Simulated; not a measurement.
A made-up structure of C$_{2}$H$_{5}$BO, closed shell:

```json
{"atom": "C1", "x (Å)": "0.0845", "y (Å)": "0.6982", "z (Å)": "-0.8922"}
{"atom": "C2", "x (Å)": "-0.4405", "y (Å)": "-0.6235", "z (Å)": "1.3666"}
{"atom": "B3", "x (Å)": "0.0999", "y (Å)": "-0.5342", "z (Å)": "-0.0434"}
{"atom": "O4", "x (Å)": "0.8634", "y (Å)": "-0.4003", "z (Å)": "1.2520"}
{"atom": "H5", "x (Å)": "-0.6315", "y (Å)": "0.5659", "z (Å)": "-1.7084"}
{"atom": "H6", "x (Å)": "-0.2159", "y (Å)": "1.5797", "z (Å)": "-0.3226"}
{"atom": "H7", "x (Å)": "1.0656", "y (Å)": "0.8924", "z (Å)": "-1.3355"}
{"atom": "H8", "x (Å)": "0.4163", "y (Å)": "-1.4935", "z (Å)": "-0.5931"}
{"atom": "H9", "x (Å)": "-1.1423", "y (Å)": "-0.7240", "z (Å)": "2.1546"}
```

It is relaxed with PBE-D4/def2-SVP and then PBE0-D4/def2-TZVP. Atoms count as bonded within 1.22 times the sum of their covalent radii (H–H: 0.88 Å). The end point is not checked to be a true minimum.

Q: Does its bonding change? (A judgement: the text doesn't fix the answer.)

A: Computed: Yes. Formed: none; broken: B3–O4.

Where it ends: The first stage lowers the energy by 1.11 eV in 15 steps. It ends as C₂H₅BO ([CH3][BH][CH][O]):
```json
{"atom": "C1", "x (Å)": "0.0883", "y (Å)": "0.7501", "z (Å)": "-0.9748"}
{"atom": "C2", "x (Å)": "-0.1963", "y (Å)": "-0.6054", "z (Å)": "1.3750"}
{"atom": "B3", "x (Å)": "0.1559", "y (Å)": "-0.5653", "z (Å)": "-0.1578"}
{"atom": "O4", "x (Å)": "0.7073", "y (Å)": "-0.3459", "z (Å)": "2.1434"}
{"atom": "H5", "x (Å)": "-0.8892", "y (Å)": "0.7230", "z (Å)": "-1.4842"}
{"atom": "H6", "x (Å)": "0.1049", "y (Å)": "1.6608", "z (Å)": "-0.3738"}
{"atom": "H7", "x (Å)": "0.8332", "y (Å)": "0.8100", "z (Å)": "-1.7703"}
{"atom": "H8", "x (Å)": "0.4985", "y (Å)": "-1.5989", "z (Å)": "-0.6598"}
{"atom": "H9", "x (Å)": "-1.2032", "y (Å)": "-0.8677", "z (Å)": "1.7803"}
```

Labels in which every atom is bracketed show which atoms are joined, not bond orders.

For scale, one of the runs: PBE0-D4/def2-TZVP relaxation, 154 basis functions, launched by `dft run in.yaml --threads 2 --pin off --events-out ev --progress --plain --max-ram 4352MiB`. The run took about 58 s on 2 CPU threads of an Arm Neoverse V2 (shared host).
